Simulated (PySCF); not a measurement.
Numbering as in the mapped SMILES `[CH2:1]=[CH:2][C:3]([F:4])([F:5])[C:6]([F:7])([F:8])[F:9]` (H(Xn): hydrogen on atom n). Ha(C1) is cis to C3; Hb(C1) is trans to C3.

Geometry: PBE0-D3(BJ)/def2-SVP; GIAO absolute shieldings from PySCF 2.14, gas phase, non-relativistic, averaged over equivalent atoms.

At PBE0/pcSseg-1 (168 basis functions, 17 s wall time on 1 thread of an Arm Neoverse V1, shared host):
| atoms | σ (ppm) |
| --- | --- |
| C2 | 48.7 |
| C1 | 49.6 |
| C6 | 59.7 |
| C3 | 68.9 |
| F7/F8/F9 | 274.9 |
| F4/F5 | 316.8 |
| Ha(C1) | 24.91 |
| H(C2) | 25.09 |
| Hb(C1) | 25.14 |

Question: Estimate the result of repeating the calculation with wB97X-D/pcSseg-2.

Answer: 
| atoms | σ at wB97X-D/pcSseg-2 | change |
| --- | --- | --- |
| C2 | 44.1 | -4.6 |
| C1 | 45.8 | -3.8 |
| C6 | 54.8 | -4.9 |
| C3 | 63.9 | -5.0 |
| F7/F8/F9 | 275.2 | +0.3 |
| F4/F5 | 313.8 | -3.0 |
| Ha(C1) | 25.01 | +0.10 |
| H(C2) | 25.10 | +0.01 |
| Hb(C1) | 25.27 | +0.13 |

The largest change is at C3 (allylic fully substituted sp3 carbon bonded to 2 F). Cost: 366 basis functions, 98 s wall time on 1 thread of an Arm Neoverse V1, shared host. The order of the carbon signals is the same at both levels.
